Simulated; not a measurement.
Species: Md72+. Configuration: [Ar] 3d10 4s1.

All-electron calculation, scalar-relativistic Kohn-Sham, PBE, spin-unpolarised, spherical densities, point nucleus. Program: a radial shooting solver on a logarithmic mesh with Libxc functionals.

Energy parts (eV):
total: -834762.26
kinetic: 1060335.48
electron-nucleus: -2000548.39
Hartree: 115376.55
exchange-correlation: -9925.90

Orbitals (lengths in bohr, moments of r in powers of bohr; <r^-3> diverges for s and p1/2; r(90%) holds 90 % of the orbital's charge):
orbital	occ.	eigenvalue (eV)	<r^-3>	<r^2>	<r^4>	r(90%)
1s	2	-151719.2	-	0.0001974	1.157e-07	0.0221
2s	2	-33384.47	-	0.002902	0.00001494	0.0774
2p	6	-27622.20	72020	0.002755	0.00001521	0.0776
3s	2	-12051.71	-	0.01805	0.0004877	0.184
3p	6	-10460.78	19080	0.01992	0.0006115	0.196
3d	10	-9353.892	1940	0.01645	0.0004573	0.183
4s	1	-6027.532	-	0.06846	0.006490	0.349
4p	0	-5425.735	7086	0.07691	0.008275	0.371
5s	0	-3612.656	-	0.1871	0.04679	0.567

The highest occupied level is 4s at -6027.5 eV. The density falls to 0.001 e/bohr^3 at r = 0.60 bohr. Summed over all electrons, <r^2> = 0.4114 bohr^2, which gives a Langevin (diamagnetic) susceptibility term of -0.326 x 10^-6 cm^3/mol. For comparison, the ionisation energy in NIST's Atomic Spectra Database is 6030 eV (theoretical). In exact Kohn-Sham theory the highest level is minus the ionisation energy, but local and semilocal functionals leave it too shallow, through self-interaction and a potential that decays too fast; potentials with the right tail come closer.

Beside tabulated values, note that spin-unpolarised runs miss the spin-polarisation part of the exchange energy of open shells, and scalar-relativistic runs lack spin-orbit coupling.

The calculation behind this took 0.11 s of wall time on one thread (processor not recorded).
